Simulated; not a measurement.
Ligand exchange: C5H10 + Zr(CH3)3(OH) → C4H8O + Zr(CH3)4

Species: C5H10 (1-pentene) `C=CCCC`, singlet; Zr(CH3)3(OH), singlet; C4H8O (3-buten-1-ol) `C=CCCO`, singlet; Zr(CH3)4, singlet. The partners trade CH3 for OH: C–CH3 and Zr–OH bonds give way to C–OH and Zr–CH3.

Shapes, held fixed at every level: PBE0-D4/def2-TZVP. Flexible molecules stand in one conformer, not always the lowest. Programs: an electronic-structure code. Electronic energies: no zero-point or thermal term.

Problem. Estimate ΔE of this reaction.

Solution. The highest level, CCSD(T)/def2-TZVPP, gives ΔE = +231.0 kJ/mol; the levels span +218.8 to +239.5. The column of differences is taken from that level and isn't an error. No measured value is set beside it here. For atoms past krypton def2 sets carry core potentials with scalar relativity. Correlated rows may include outer-core shells of Zr, which these sets cover unevenly.

```csv
level,kind,ΔE (kJ/mol),less CCSD(T)/def2-TZVPP
PBE-D4/def2-TZVPP,GGA,+218.8,-12.2
r2SCAN-D4/def2-TZVPP,meta-GGA,+224.3,-6.7
B3LYP-D4/def2-TZVPP,global hybrid,+227.6,-3.4
PBE0-D4/def2-TZVPP,global hybrid,+222.4,-8.6
wB97X-V/def2-TZVPP,range-separated hybrid,+231.9,+0.9
MP2/def2-TZVPP,perturbation theory,+239.5,+8.5
CCSD(T)/def2-TZVPP,coupled cluster or CI,+231.0,0.0
```

Timing: 24 timed runs behind this (inputs of 13 to 17 atoms) needed 1.9 s to 14 min of wall time each (median 5.4 s), on 2 to 4 threads of AMD EPYC 7R13 or Arm Neoverse V1, plus one NVIDIA H100 GPU for 12 of the runs. The hosts and some GPUs were shared with other jobs. The program was a development build.
